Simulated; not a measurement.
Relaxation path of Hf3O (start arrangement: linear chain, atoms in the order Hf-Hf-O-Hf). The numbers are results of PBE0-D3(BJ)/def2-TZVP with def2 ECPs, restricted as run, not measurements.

```xyz
4

Hf     0.0000     0.0000    -4.3281
Hf     0.0000     0.0000    -1.4427
O      0.0000     0.0000     1.4427
Hf     0.0000     0.0000     4.3281
```
Charge 0, spin multiplicity 1.

Energy above the end point at the optimiser's evaluations (trial steps that it rejected included):

```
evaluation | kcal/mol
        1 | ############################## 186.78
        2 | ######################### 155.19
        3 | ################## 111.18
        4 | ######### 53.62
        5 | #### 24.87
        6 | ### 21.19
        7 | ## 12.45
        8 |  1.51
        9 | # 4.82
       10 |  0.02
       11 |  0.00
       12 |  0.00
```

Distances along the way (Å):

| evaluation | Hf2–Hf4 |
|---|---|
| 1 | 5.77 |
| 3 | 5.34 |
| 5 | 4.95 |
| 7 | 4.27 |
| 9 | 3.71 |
| 12 | 3.86 |

Outcome: the chain contracts and stays linear, in the order Hf-Hf-O-Hf (Hf2 and Hf4 end 3.86 Å apart, with the O between them); first-order saddle, 57i cm⁻¹ (C∞v). This linear structure has bending modes that are not degenerate, as happens for one component of a Π or Δ state; one real determinant describes such a state only in part, and the triplet of the same configuration is expected lower. Spin–orbit coupling is left out, which matters for heavy atoms. The multiplicity was held at 1; other spin states were not compared, and one may lie lower. The symmetry of the start probably held the run here. Following the imaginary modes down leads 67.2 kcal/mol lower, to a minimum (three-dimensional, 5 bonds (1 Hf with 2 neighbours, 2 Hf with 3 neighbours, 1 O with 2 neighbours); Cs).
